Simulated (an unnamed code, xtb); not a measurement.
PBE against B3LYP (VWN5) for AlF2Cl, multiplicity 1. Each level is taken at its own relaxed geometries (xtb for GFN2-xTB; the unnamed code for the rest; where no basis is named, def2-TZVP; correlated levels with the program's default frozen cores; DFT functionals carry a dispersion term only where D3 is named).

The structure compared is the lowest at B3LYP (VWN5) among those that both levels reach and that pass the checks made (modes over 15 cm⁻¹, clear bonding, no singlet with degenerate open orbitals and, where defined, T1 under 0.022 for singlets or 0.03 for open shells and <S²> within 0.1 of the pure value). Its geometry at PBE:

```xyz
4

Al     0.0442     0.0000    -0.0902
Cl    -0.8694     0.0000     1.7737
F     -0.8635     0.0000    -1.4673
F      1.6888     0.0000    -0.2162
```
Charge 0, spin multiplicity 1.

| quantity | GFN2-xTB | PBE | B3LYP (VWN5) | MP2 |
|---|---|---|---|---|
| mean Cl–Al bond (Å) | 2.008 | 2.076 | [?] | 2.069 |
| mean F–Al bond (Å) | 1.643 | 1.649 | [?] | 1.638 |
| highest mode (cm⁻¹) | 838 | 911 | [?] | 951 |
| harmonic zero-point energy (kcal/mol) | 3.90 | 4.08 | [?] | 4.27 |

**Question.** Estimate the withheld B3LYP (VWN5) values from the levels shown.

**Answer.** 
- mean Cl–Al bond (Å), B3LYP (VWN5): 2.070
- mean F–Al bond (Å), B3LYP (VWN5): 1.637
- highest mode (cm⁻¹), B3LYP (VWN5): 940
- harmonic zero-point energy (kcal/mol), B3LYP (VWN5): 4.21

PBE − B3LYP (VWN5): mean Cl–Al bond (Å) +0.006; mean F–Al bond (Å) +0.013; highest mode (cm⁻¹) -29; harmonic zero-point energy (kcal/mol) -0.13.

The ab initio and DFT runs are restricted. MP2 started from a stationary point reached with B3LYP (VWN5)/def2-TZVP. Only some starts were tried; other isomers or loose complexes may lie lower. Modes are matched by rank, not by symmetry. 

B3LYP (VWN5) is itself an approximate functional, so these are differences between two approximations. Differences are taken before rounding.
Bonds are judged by distance (1.2 times the sum of covalent radii, 1.32 for bridging hydrogen, 1.5 where pieces are held stiffly; atoms across a flat four-ring of two O, N, S or halogen bridges, and doubly bridged s-block atoms, are not joined).
